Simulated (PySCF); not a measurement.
Changes within a family of molecules, several properties at once.

PySCF, PBE0/def2-SVPD, density fitting, gas phase; each molecule at its own PBE0-D3(BJ)/def2-SVP geometry, one conformer. Singlet excitations by full TDDFT with frozen cores and triplets by Tamm–Dancoff TDDFT. 

Reference: `CC1=CC(C)=[O]->[In]([CH3])([CH3])[O]1`, with HOMO energy -6.59 eV, LUMO energy -1.31 eV, lowest singlet excitation 4.48 eV, lowest triplet excitation 3.12 eV, mean polarisability 130.5 au and dipole moment 1.53 D.

Changes against it:

```
                             molecule                   change  Δ HOMO energy (eV)  Δ LUMO energy (eV)  Δ lowest singlet excitation (eV)  Δ lowest triplet excitation (eV)  Δ mean polarisability (au)  Δ dipole moment (D)
CC1=CC(C)=[S]->[In]([CH3])([CH3])[S]1  chelate: acac to sacsac               +0.12               -1.42                             -1.63                             -1.12                       +44.3                +1.44
  CC1[N](C)[In]([CH3])([CH3])<-[N]=1C   chelate: acac to amdMe               +0.79               +1.28                             +0.33                             +0.80                        -2.1                +0.52
 [CH3][In]1([CH3])[O]c2cccccc2=[O]->1    chelate: acac to trop               +0.36               -0.54                             -0.78                             -0.69                       +29.4                +0.24
```

Rows whose labels were lost:

```json
{"row": "P", "Δ HOMO energy (eV)": "+0.46", "Δ LUMO energy (eV)": "+0.21", "Δ lowest singlet excitation (eV)": "-0.19", "Δ lowest triplet excitation (eV)": "-0.18", "Δ mean polarisability (au)": "+6.2", "Δ dipole moment (D)": "+1.26"}
{"row": "Q", "Δ HOMO energy (eV)": "+0.75", "Δ LUMO energy (eV)": "+0.26", "Δ lowest singlet excitation (eV)": "-0.38", "Δ lowest triplet excitation (eV)": "-0.45", "Δ mean polarisability (au)": "-15.0", "Δ dipole moment (D)": "-0.16"}
```

**Question.** Which row belongs to which of `CC1=CC(C)=[NH]->[In]([CH3])([CH3])[O]1` (chelate: acac to acnac) and `[CH3][In]1([CH3])[NH]C=CC=[NH]->1` (chelate: acac to nacnacH)?

**Answer.** P = `CC1=CC(C)=[NH]->[In]([CH3])([CH3])[O]1` and Q = `[CH3][In]1([CH3])[NH]C=CC=[NH]->1`. P and Q are told apart most clearly by the mean polarisability (+6.2 against -15.0 au).

**Question.** Which row has the smallest HOMO–LUMO gap and which the largest, and does the HOMO or the LUMO shift more there?

**Answer.** Smallest, counted from the reference: `CC1=CC(C)=[S]->[In]([CH3])([CH3])[S]1`, -1.54 eV (HOMO +0.12, LUMO -1.42), the larger shift being that of the LUMO. Largest: `CC1[N](C)[In]([CH3])([CH3])<-[N]=1C`, +0.49 eV (HOMO +0.79, LUMO +1.28), the larger shift being that of the LUMO.

Run times: 6 timed runs behind this (TDDFT PBE0/def2-SVPD; inputs of 19 to 24 atoms) took 62 s to 3.6 min of wall time each (median 2.3 min), on 1 to 2 threads of various AMD EPYC, Arm Neoverse and Intel Xeon processors. The hosts were shared with other jobs, which can slow a run.
